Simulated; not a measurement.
Task: Species: the polonium ion Po20+. Configuration: [Kr] 4d10 4f14 5s2 5p2 (the NIST ground configuration). All-electron calculation, Dirac Kohn-Sham, exchange-only LDA, spin-unpolarised, spherical densities, point nucleus; open shells are shared between the two j in proportion to 2j + 1. Program: a radial shooting solver on a logarithmic mesh with Libxc functionals. Some entries of the table are withheld. Estimate them.

| orbital | occ. | eigenvalue (eV) | r(max) (bohr) | <r> (bohr) |
|---|---|---|---|---|
| 1s1/2 | 2 | -93518.08 | 0.009476 | 0.01554 |
| 2s1/2 | 2 | -17248.58 | 0.05548 | 0.06467 |
| 2p1/2 | 2 | -16601.86 | 0.04041 | 0.05292 |
| 2p3/2 | 4 | -14146.32 | 0.04836 | 0.06208 |
| 3s1/2 | 2 | -4530.737 | 0.1561 | 0.1681 |
| 3p1/2 | 2 | -4238.127 | 0.1452 | 0.1586 |
| 3p3/2 | 4 | -3685.579 | 0.1612 | 0.1753 |
| 3d3/2 | 4 | -3207.461 | 0.1248 | (1) |
| 3d5/2 | 6 | -3090.545 | 0.1291 | (2) |
| 4s1/2 | 2 | -1395.420 | 0.3494 | 0.3685 |
| 4p1/2 | 2 | -1267.367 | 0.3463 | 0.3686 |
| 4p3/2 | 4 | -1128.475 | 0.3783 | 0.4027 |
| 4d3/2 | 4 | -920.1604 | 0.3678 | 0.4034 |
| 4d5/2 | 6 | -893.9554 | 0.3774 | 0.4138 |
| 4f5/2 | 6 | -621.8399 | 0.3281 | 0.4118 |
| 4f7/2 | 8 | -615.5036 | 0.3323 | 0.4170 |
| 5s1/2 | 2 | -584.6032 | (3) | 0.7484 |
| 5p1/2 | 0.666667 | -534.5361 | 0.7463 | 0.7737 |
| 5p3/2 | 1.33333 | -497.5468 | 0.8042 | 0.8284 |

Result: 
(1) 3d3/2 <r> (bohr): 0.1519
(2) 3d5/2 <r> (bohr): 0.1570
(3) 5s1/2 r(max) (bohr): 0.7248

The calculation behind this needed 0.14 s of wall time on one thread (processor not recorded).
